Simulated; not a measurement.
The copper ion Cu26+, 3 electrons, occupied as 1s1 2s1 2p1 (not the ground configuration). Calculated with a radial shooting solver on a logarithmic mesh with Libxc functionals: scalar-relativistic Kohn-Sham, PBE, spin-polarised, spherical densities, finite nucleus; open shells are filled with parallel spins first; Fermi nuclear charge, rms radius 3.8823 fm.

Local quantities along the radius. ELF = 1/(1 + alpha^2) is the electron localisation function; alpha = (tau - tau_W)/tau_unif compares the Pauli kinetic energy density with that of the uniform gas (summed over spins); r v_xc is r times the local exchange-correlation potential of spin up (hartree bohr). tau is taken from the large components.

| r (bohr) | ELF | alpha | r v_xc |
|---|---|---|---|
| 0.001731 | 1.000 | 0.007092 | -0.08477 |
| 0.002148 | 1.000 | 0.007123 | -0.09383 |
| 0.002666 | 1.000 | 0.007251 | -0.1054 |
| 0.003309 | 1.000 | 0.007493 | -0.1197 |
| 0.004107 | 1.000 | 0.007876 | -0.1373 |
| 0.005097 | 1.000 | 0.008443 | -0.1584 |
| 0.006326 | 1.000 | 0.009262 | -0.1837 |
| 0.007788 | 1.000 | 0.01039 | -0.2120 |
| 0.009666 | 1.000 | 0.01211 | -0.2460 |
| 0.012 | 1.000 | 0.01470 | -0.2843 |
| 0.01489 | 1.000 | 0.01877 | -0.3263 |
| 0.01848 | 0.999 | 0.02552 | -0.3706 |
| 0.02293 | 0.999 | 0.03752 | -0.4149 |
| 0.02846 | 0.996 | 0.06073 | -0.4555 |
| 0.03533 | 0.988 | 0.1103 | -0.4873 |
| 0.04384 | 0.951 | 0.2279 | -0.5051 |
| 0.05441 | 0.781 | 0.5296 | -0.5071 |
| 0.06753 | 0.388 | 1.256 | -0.5004 |
| 0.08382 | 0.162 | 2.273 | -0.4865 |
| 0.1032 | 0.175 | 2.173 | -0.4895 |
| 0.1281 | 0.421 | 1.172 | -0.5987 |
| 0.159 | 0.740 | 0.5920 | -0.6906 |
| 0.1973 | 0.865 | 0.3946 | -0.7038 |
| 0.2448 | 0.882 | 0.3657 | -0.6307 |
| 0.3039 | 0.825 | 0.4609 | -0.5175 |
| 0.3771 | 0.612 | 0.7963 | -0.4700 |
| 0.4681 | 0.204 | 1.972 | -0.3885 |
| 0.5809 | 0.017 | 7.525 | -0.2198 |
| 0.721 | 0.000 | 48.50 | -0.08844 |

On this mesh the ELF has minima near r = 0.093 bohr, which separate the shells, and maxima near 0.22 (0.88).

Self-consistent cycle (total energy in hartree, residual of the potential): 1: -621.660234, 9e+00; 2: -621.717797, 6e+00; 3: -621.766583, 3e-02; 4: -621.766682, 3e-03; 5: -621.766677, 1e-04; 6: -621.766677, 6e-05; 7: -621.766677, 6e-05; 8: -621.766677, 1e-05; 9: -621.766677, 1e-06; 10: -621.766677, 9e-07; 11: -621.766677, 6e-08; 12: -621.766677, 7e-09; 13: -621.766677, 5e-09.

Cost: the run behind this took 0.09 s of wall time on one thread (processor not recorded).
